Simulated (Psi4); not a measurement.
Intended: H$_{2}$O$_{4}$W, singlet, at a GFN2-xTB geometry (such geometries of metal compounds can be far from the true shape) (core potentials on W), Psi4 1.11 with M06-2X/def2-SV(P).

The Psi4 input:
```
memory 2 GB

molecule mol {
0 1
W     0.04245152    0.00010856    0.00617511
O     1.16227353    0.78461633   -0.99567295
O     0.83435974   -0.77951039    1.28610829
O    -0.90205874   -1.26075159   -0.99386071
H    -1.13046067   -2.02030589   -1.54734730
O    -1.15412496    1.25549336    0.69476301
H    -1.26825201    1.48289257    0.83424060
}

set basis def2-sv(p)
set reference rks

energy('m06-2x')
print_variables()
```

The log (banner, timings and long lists left out):

```
   => Loading Basis Set <=

    Name: DEF2-SV(P)
    Role: ORBITAL
    Keyword: BASIS

    !!!  WARNING: ECP capability is in beta. Please check occupations closely.  !!!

         ---------------------------------------------------------
                                   SCF
               by Justin Turney, Rob Parrish, Andy Simmonett
                          and Daniel G. A. Smith
                              RKS Reference
         ---------------------------------------------------------

  ==> Geometry <==

    Molecular point group: c1
    Full point group: C1

    Geometry (in Angstrom), charge = 0, multiplicity = 1:

       Center              X                  Y                   Z               Mass
    ------------   -----------------  -----------------  -----------------  -----------------
         W            0.024691661300     0.002205349894     0.005060163273   183.950930920000
         O            1.144513671300     0.786713119894    -0.996787896727    15.994914619570
         O            0.816599881300    -0.777413600106     1.284993343273    15.994914619570
         O           -0.919818598700    -1.258654800106    -0.994975656727    15.994914619570
         H           -1.148220528700    -2.018209100106    -1.548462246727     1.007825032230
         O           -1.171884818700     1.257590149894     0.693648063273    15.994914619570
         H           -1.286011868700     1.484989359894     0.833125653273     1.007825032230

  Running in c1 symmetry.

  Rotational constants: A =      0.12732  B =      0.11596  C =      0.10972 [cm^-1]
  Rotational constants: A =   3817.04329  B =   3476.41925  C =   3289.26808 [MHz]
  Nuclear repulsion =  235.918406747671213

  Charge       = 0
  Multiplicity = 1
  Electrons    = 48
  Nalpha       = 24
  Nbeta        = 24

  ==> Algorithm <==

  SCF Algorithm Type is DF.
  DIIS enabled.
  MOM disabled.
  Fractional occupation disabled.
  Guess Type is SAD.
  Energy threshold   = 1.00e-06
  Density threshold  = 1.00e-06
  Integral threshold = 1.00e-12

  ==> Primary Basis <==

  Basis Set: DEF2-SV(P)
    Blend: DEF2-SV(P)
    Number of shells: 39
    Number of basis functions: 85
    Number of Cartesian functions: 91
    Spherical Harmonics?: true
    Max angular momentum: 2

  Core potential: DEF2-SV(P)
    Number of shells: 4
    Number of ECP primitives: 10
    Number of ECP core electrons: 60
    Max angular momentum: 3

  ==> DFT Potential <==

   => LibXC <=

    Version 7.1.2
[...]
   @DF-RKS iter   6:  -364.68727720978734   -5.80484e-04   1.33118e-04 ADIIS/DIIS
   @DF-RKS iter   7:  -364.68732181723936   -4.46075e-05   8.62919e-05 DIIS
   @DF-RKS iter   8:  -364.68734321406907   -2.13968e-05   2.65475e-05 DIIS
   @DF-RKS iter   9:  -364.68734566203545   -2.44797e-06   1.78366e-05 DIIS
   @DF-RKS iter  10:  -364.68734706989432   -1.40786e-06   2.48883e-06 DIIS
   @DF-RKS iter  11:  -364.68734715965599   -8.97617e-08   5.23236e-07 DIIS
  Energy and wave function converged.

  ==> Post-Iterations <==

   Electrons on quadrature grid:
      Ntotal   =   47.9999280788 ; deviation = -7.192e-05

    Orbital Energies [Eh]
    ---------------------

    Doubly Occupied:

[...]
    Virtual:

[...]
      85A    575.699685

    Final Occupation by Irrep:
              A
    DOCC [    24 ]
    NA   [    24 ]
    NB   [    24 ]

  @DF-RKS Final Energy:  -364.68734715965599

   => Energetics <=

    Nuclear Repulsion Energy =            235.9184067476712130
    One-Electron Energy =                -986.9032243663862118
    Two-Electron Energy =                 407.1775575393093050
    DFT Exchange-Correlation Energy =     -20.8800870802503624
    Empirical Dispersion Energy =           0.0000000000000000
    VV10 Nonlocal Energy =                  0.0000000000000000
    Total Energy =                       -364.6873471596559853

Computation Completed

Properties will be evaluated at   0.000000,   0.000000,   0.000000 [a0]

Properties computed using the SCF density matrix

 Multipole Moments:

 ------------------------------------------------------------------------------------
     Multipole            Electronic (a.u.)      Nuclear  (a.u.)        Total (a.u.)
 ------------------------------------------------------------------------------------

 L = 1.  Multiply by 2.5417464519 to convert [e a0] to [Debye]
 Dipole X            :          4.9382297           -5.9210185           -0.9827888
 Dipole Y            :          0.2447014           -0.8248010           -0.5800996
 Dipole Z            :          0.8774098           -1.4162958           -0.5388861
 Magnitude           :                                                    1.2620569

 ------------------------------------------------------------------------------------

  Variable Map:
  ----------------------------------------------------------------------------
[...]
  Array Variable Map:
  ----------------------------------------------------------------------------
[...]
[...]
```

Question: What went wrong, and how is it mended?

Answer: Atom 7 was placed far too close to atom 6. The run ends without an error, but with the wrong result: -364.68735 Eh against -368.79873 Eh for the correct input (4.11 Eh). Signs: nuclear repulsion 235.92 Eh in place of 224.26 Eh. Mend: move it back to a bonding distance.
```diff
 0 1
-W     0.04245152    0.00010856    0.00617511
-O     1.16227353    0.78461633   -0.99567295
-O     0.83435974   -0.77951039    1.28610829
-O    -0.90205874   -1.26075159   -0.99386071
-H    -1.13046067   -2.02030589   -1.54734730
-O    -1.15412496    1.25549336    0.69476301
-H    -1.26825201    1.48289257    0.83424060
+  W     0.042452    0.000109    0.006175
+  O     1.162274    0.784616   -0.995673
+  O     0.834360   -0.779510    1.286108
+  O    -0.902059   -1.260752   -0.993861
+  H    -1.130461   -2.020306   -1.547347
+  O    -1.154125    1.255493    0.694763
+  H    -1.534548    2.013491    1.159688
 }
```
